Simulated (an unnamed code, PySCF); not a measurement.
Energy difference R1 → P1 + P2, each structure at its B3LYP-D3(BJ)/def2-TZVP stationary point, reached from a drawn start (curvature not checked).
R1, Cl4H3NTi (SMILES N.[Cl][Ti]([Cl])([Cl])[Cl]) (charge 0, multiplicity 1):
```xyz
9

Ti     0.000     0.000    -1.002
N      0.000     0.000     1.305
H      0.445     0.840     1.661
H     -0.950    -0.034     1.661
H      0.505    -0.805     1.661
Cl     0.000     0.000    -3.214
Cl     2.202     0.077    -0.691
Cl    -1.167     1.868    -0.691
Cl    -1.034    -1.945    -0.691
```
P1: Cl3H2NTi (SMILES [NH2][Ti]([Cl])([Cl])[Cl]), charge 0, multiplicity 1.
P2: HCl (SMILES Cl), charge 0, multiplicity 1.

P less R. No zero-point or thermal terms; no spin–orbit coupling. One arrangement of each flexible species, with no search for the lowest. No counterpoise correction.

Cores are frozen in the correlated methods. CBS: X⁻³ extrapolation of the correlation energy, Hartree–Fock from the larger set.

The values were computed with the unnamed code (Gaussian orbitals); PySCF for the D3/D4 terms. All values are computed, each at the level named.

Estimate the reaction energy that CAM-B3LYP-D3(BJ)/def2-TZVPPD returns for this input.

1.42 eV

What reaction energy does MP2/CBS(def2-TZVPPD, def2-QZVPPD) + ΔCCSD(T)/def2-SVPD give?

1.55 eV

Give the reaction energy at the level PBE0-D4/def2-TZVPPD.

1.52 eV

The unnamed code is a first-principles code.
